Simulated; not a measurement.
`ClC(Cl)[CH2][GaH2]` + H₂S → `S[CH2][GaH2]` + `ClCCl` at 298.15 K and 1 bar (substitution at a C–C bond).

Calculated with an electronic-structure code (gas phase, PBE0-D4/def2-TZVP geometries, no zero-point term in ΔE). CCSD(T)/CBS adds triple-zeta CCSD(T) − MP2 to the extrapolated MP2 energy (def2 sets, frozen cores). This one scheme is used for every species. For Ga outer-core shells are correlated without core-valence functions, which leaves a few kJ/mol of doubt a bond. Scalar relativity is left out up to krypton. One conformer a species, not always the lowest. Close contacts that the SMILES don't draw, and that count in the energies: Ga···Cl 2.80 Å in `ClC(Cl)[CH2][GaH2]`; Ga···S 2.62 Å in `S[CH2][GaH2]`.

```
             species  CCSD(T)/CBS energy (Eh)  H − E (kJ/mol)  S (J/(mol·K))
`ClC(Cl)[CH2][GaH2]`              -2922.59322           179.6          363.1
                 H₂S               -398.97279            49.9          205.7
      `S[CH2][GaH2]`              -2362.75499           147.3          311.2
             `ClCCl`               -958.80256            89.3          270.0
```

H − E and S are ideal-gas, rigid-rotor, harmonic terms from PBE0-D4/def2-TZVP, for one conformer and one mirror image of each species. 1 Eh = 2625.50 kJ/mol, R = 8.31446 J/(mol·K).

Q: By hand: ΔE, ΔH, ΔS and ΔG.

A: ΔE = (-2362.75499) + (-958.80256) − (-2922.59322) − (-398.97279) = 0.00846 Eh = 22.2 kJ/mol. Δ(H − E) = 147.3 + 89.3 − 179.6 − 49.9 = 7.1, so ΔH = 29.3 kJ/mol. ΔS = 311.2 + 270.0 − 363.1 − 205.7 = 12.4 J/(mol·K). ΔG = 29.3 − 298.15 × (12.4)/1000 = 25.6 kJ/mol.

Q: By hand: the equilibrium constant, and the temperature at which ΔG would vanish if ΔH and ΔS stayed fixed.

A: log₁₀ K = −ΔG/(RT ln 10) = -4.5. ΔG = 0 at ΔH/ΔS = 2363 K, though so small a ΔS makes that figure unsure.

The number of gas molecules stays the same, so ΔS is small and ΔH decides. A doubt of 5 kJ/mol in ΔE shifts log₁₀ K by 0.9 here. Other conformers and mirror images would add mixing entropy, several J/(mol·K) or more a flexible species. These are equilibria of isolated gas molecules and say nothing of rates. Largest T1 diagnostic: 0.013 (customary marks: 0.02 for closed shells, 0.045 for open ones).

Wall times of runs on species here (3 to 10 atoms): PBE0-D4/def2-TZVP relaxation (4 runs), 0.6 to 57 s each; PBE0-D4/def2-TZVP vibrational analysis (4 runs), 2.9 s to 4.3 min each. They ran on 2 to 4 threads of various Arm Neoverse processors (where recorded). Some hosts were shared with other jobs. The program was a development build.
